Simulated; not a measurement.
The numbers below are computed, except where a source is named.
Kinetic energies: the exact non-interacting value of the Kohn-Sham orbitals and orbital-free approximations, as 100 (|E| - |E exact|)/|E exact|, negative where the magnitude is too small. Species: K16+ [He] 2s1; Fr [Rn] 7s1; Tl74+ [He] 2s2 2p3. Level of theory: non-relativistic Kohn-Sham, PBE, spin-polarised, spherical densities, point nucleus (a radial shooting solver on a logarithmic mesh with Libxc functionals). Every spin shell is full or empty, so the densities are truly spherical. Functionals are evaluated on that one density, not self-consistently.

functional,K16+,Fr,Tl74+
exact (hartree),386.864,22474.8,10312.9
Thomas-Fermi,-9.94,-4.48,-7.89
von Weizsacker,-7.19,-65.59,-33.16
LC94,+0.18,+0.04,-0.05
APBEK,+0.13,+0.06,-0.01
revAPBEK,+0.94,+0.19,+0.46
Perdew 92,+0.39,-0.65,-0.45
Pearson,-4.07,-0.80,-2.52
DePristo-Kress,-0.16,-0.18,-0.47

Time and hardware: 3 timed runs behind this took 0.07 to 0.31 s of wall time each, on one thread (processor not recorded).
